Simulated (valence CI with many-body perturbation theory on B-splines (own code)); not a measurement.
Values are calculated unless marked as measured or tabulated.
**Og⁵³⁺: what each term of the Hamiltonian does**

Method: relativistic CI+MBPT: five valence electrons over a frozen Dirac-Fock core [Kr] 4d10 4f14, a basis of 9 s, 9 p, 8 d, 6 f, 3 g, 1 h functions for each j, with the one-electron correlation potential Σ1, the two-electron term Σ2, the three-electron term Σ3, Breit, model QED; selected CI, second order for the rest (own B-spline code, finite nucleus).

The last digits are not significant, and no measured levels were compared; by estimate large intervals hold to a few tenths of a per cent, small ones and those within an open d or f shell to about a per cent. The list stops below the first excitations out of the core. The start configuration was taken from a lighter ion of the sequence.

Each rung adds one term. CI alone is the Dirac-Coulomb CI over the frozen core; QED comes last and gives the full result, which names the levels. Energies are above (5s^2 5p1/2^2 5p3/2) J=3/2 on the same rung, in eV.

Levels are named by their leading jj configuration (3d3/2^4 stands for four electrons in 3d with j = 3/2), which in mixed levels can hold well under half, so a name can repeat and another be missing.

```json
{"Level": "(5s^2 5p1/2^2 5d3/2) J=3/2", "CI alone": "191.15", "+ Σ1": "191.25", "+ Σ2": "191.23", "+ Σ3": "191.24", "+ Breit": "191.08", "Full": "190.31"}
{"Level": "(5s^2 5p1/2^2 5d5/2) J=5/2", "CI alone": "260.28", "+ Σ1": "260.62", "+ Σ2": "259.99", "+ Σ3": "260.02", "+ Breit": "259.08", "Full": "258.42"}
{"Level": "(5s^2 5p1/2 5p3/2^2) J=3/2", "CI alone": "383.70", "+ Σ1": "385.13", "+ Σ2": "386.39", "+ Σ3": "386.48", "+ Breit": "382.27", "Full": "382.27"}
{"Level": "(5s^2 5p1/2 5p3/2^2) J=5/2", "CI alone": "388.30", "+ Σ1": "389.73", "+ Σ2": "390.87", "+ Σ3": "390.93", "+ Breit": "386.69", "Full": "386.69"}
{"Level": "(5s^2 5p1/2 5p3/2^2) J=1/2", "CI alone": "395.31", "+ Σ1": "396.74", "+ Σ2": "397.69", "+ Σ3": "397.73", "+ Breit": "393.55", "Full": "393.54"}
```

How does the ionisation energy move along the ladder, and which term matters most?

CI alone 2425.5, + Σ1 2427.9, + Σ2 2429.5, + Σ3 2429.2, + Breit 2427.0, + QED 2426.3 eV. The largest step is Σ1, 2.4 eV, with Breit about as large (-2.2).

The calculation behind this took 80 s on one thread of Intel Xeon 6975P-C (Granite Rapids). The host was shared with other jobs.
